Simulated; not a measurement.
Gas-phase electronic energies from the program, PBE0-D4/def2-TZVP geometries. CCSD(T)/CBS adds triple-zeta CCSD(T) − MP2 to the extrapolated MP2 energy (def2 sets, frozen cores). Functionals use def2-TZVPP. def2 core potentials past Kr. For I, In outer-core shells are correlated without core-valence functions, which leaves a few kJ/mol of doubt a bond. One conformer a species, not always the lowest.

Reaction (ligand exchange at the In–I bond): `[CH3][In]([Cl])[I]` + `CCO` → `CC[O][In]([CH3])[Cl]` + HI

| level | ΔE (kJ/mol) |
| --- | --- |
| PBE-D4 | 110.4 |
| MP2/def2-TZVPP | 114.4 |
| CCSD(T)/def2-TZVPP | 107.3 |
| HF/def2-QZVPP | 138.2 |

Q: What does CCSD(T)/CBS give? (Estimate.)

A: The calculation gave: +113.8 kJ/mol. The listed levels differ from it by -3.4, 0.6, -6.5, 24.4 kJ/mol.

Largest T1 diagnostic among the species: 0.014.

The D4 term adds −5.4 kJ/mol with B3LYP and −3.2 kJ/mol with PBE0; it sums over pairs of atoms, weighted by their polarisabilities, and B3LYP, whose exchange is more repulsive, gets the larger term. In def2-TZVPP, CCSD(T) changes the Hartree–Fock value by −32.0 kJ/mol (the triples alone add −4.3 kJ/mol) and MP2 changes it by −24.9 kJ/mol. From PBE to PBE0 (25 % exact exchange), in def2-TZVPP and without D4, ΔE moves by +11.5 kJ/mol.

B3LYP here is the variant with VWN-RPA as its local correlation; programs differ in this.

CCSD(T)/CBS has its own doubt, a few kJ/mol and more with outer-core shells, so smaller differences from it don't rank the levels.

Wall-clock times of runs on species here (2 to 14 atoms): PBE0-D4/def2-TZVPP single point (4 runs), 0.35 to 3 s each on 2 to 4 threads, plus one NVIDIA H100 GPU for one of the runs; PBE0-D4/def2-TZVP vibrational analysis (3 runs), 3.6 s to 1.9 min each on 2 to 4 threads. They ran on AMD EPYC 7R13 or Arm Neoverse V1 (where recorded). Some hosts and some GPUs were shared, so the times are rough. The program was a development build.
